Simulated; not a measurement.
Bond length: PBE against PBE0 for 12 species with Si–H bonds (Å; each level at its own relaxed geometries; where no basis is named, def2-TZVP; DFT functionals carry a dispersion term only where D3 is named).

| species | quantity | PBE |
|---|---|---|
| H6S2Si2 (SMILES [SiH3]S[SiH2]S), singlet | mean Si–H bond | 1.493 |
| C2H8F2Si2, C[Si](C)(F)[SiH2]F (Cs), singlet | mean Si–H bond | 1.498 |
| C2H4OSi2, bonds 1 C–C, 2 C–H, 2 C–Si, 2 H–Si, 2 O–Si (Cs), singlet | mean Si–H bond | 1.496 |
| C4H8Si, CC1=C[SiH2]C1 (Cs), singlet | mean Si–H bond | 1.501 |
| CH7NSi (SMILES C[SiH2]N), singlet | mean Si–H bond | 1.502 |
| H8O3Si3 (SMILES O[Si](O)([SiH3])O[SiH3]), singlet | mean Si–H bond | 1.496 |
| [C3H9OSi]+, singlet | mean Si–H bond | 1.479 |
| Cl2H4Si2 (SMILES Cl[SiH2][SiH2]Cl), singlet | mean Si–H bond | 1.494 |
| C2H10Si2 (SMILES CC[SiH2][SiH3]), singlet | mean Si–H bond | 1.499 |
| CH7FSi2, F[SiH2]C[SiH3] (Cs), singlet | mean Si–H bond | 1.495 |
| H8O2Si3 (SMILES O[Si@@H]([SiH3])O[SiH3]), singlet | mean Si–H bond | 1.496 |
| C2H5ClSi2 (SMILES [SiH3][SiH2]C#CCl), singlet | mean Si–H bond | 1.497 |

### Question
In which direction, and by how much, should these PBE values differ from PBE0?

### Answer
Over these rows PBE lies above PBE0 in 12 and below it in 0. Mean signed difference +0.010 Å (median +0.010), mean absolute 0.010 Å. Range: +0.009 (H8O3Si3 (SMILES O[Si](O)([SiH3])O[SiH3]), singlet) to +0.011 ([C3H9OSi]+, singlet); nearest: H8O3Si3 (SMILES O[Si](O)([SiH3])O[SiH3]), singlet; C2H10Si2 (SMILES CC[SiH2][SiH3]), singlet; CH7FSi2, F[SiH2]C[SiH3] (Cs), singlet; H8O2Si3 (SMILES O[Si@@H]([SiH3])O[SiH3]), singlet; C2H5ClSi2 (SMILES [SiH3][SiH2]C#CCl), singlet.

```tsv
species	quantity	PBE	PBE0	PBE − PBE0
H6S2Si2 (SMILES [SiH3]S[SiH2]S), singlet	mean Si–H bond	1.493	1.483	+0.010
C2H8F2Si2, C[Si](C)(F)[SiH2]F (Cs), singlet	mean Si–H bond	1.498	1.488	+0.010
C2H4OSi2, bonds 1 C–C, 2 C–H, 2 C–Si, 2 H–Si, 2 O–Si (Cs), singlet	mean Si–H bond	1.496	1.486	+0.010
C4H8Si, CC1=C[SiH2]C1 (Cs), singlet	mean Si–H bond	1.501	1.491	+0.010
CH7NSi (SMILES C[SiH2]N), singlet	mean Si–H bond	1.502	1.493	+0.010
H8O3Si3 (SMILES O[Si](O)([SiH3])O[SiH3]), singlet	mean Si–H bond	1.496	1.486	+0.009
[C3H9OSi]+, singlet	mean Si–H bond	1.479	1.468	+0.011
Cl2H4Si2 (SMILES Cl[SiH2][SiH2]Cl), singlet	mean Si–H bond	1.494	1.483	+0.010
C2H10Si2 (SMILES CC[SiH2][SiH3]), singlet	mean Si–H bond	1.499	1.490	+0.009
CH7FSi2, F[SiH2]C[SiH3] (Cs), singlet	mean Si–H bond	1.495	1.486	+0.009
H8O2Si3 (SMILES O[Si@@H]([SiH3])O[SiH3]), singlet	mean Si–H bond	1.496	1.487	+0.009
C2H5ClSi2 (SMILES [SiH3][SiH2]C#CCl), singlet	mean Si–H bond	1.497	1.487	+0.009
```

PBE0 is itself an approximate functional, so these are differences between two approximations. How the rows were picked: each rests on the lowest structure that PBE0 found for a species, here main-group singlets alone whose bonds of this kind lie within 0.06 Å of each other, and only if it has the bonds drawn (isomer and cluster sets apart). 154 such values of this class stand on points that pass the checks (modes over 15 cm⁻¹, clear bonding, no singlet with degenerate open orbitals and, where defined, T1 under 0.022 for singlets or 0.03 for open shells and <S²> within 0.1 of the pure value); species with a large T1 in CCSD(T) are not taken. For 148 of them PBE reaches like points (same bonds, angles within 12°, torsions within 30°, angle sums at three-coordinate atoms within 8°) that pass too; the other 6 are left out, so the spread may be understated. These 12, one a species, are a random draw from those not tabulated elsewhere. Differences are taken before rounding.
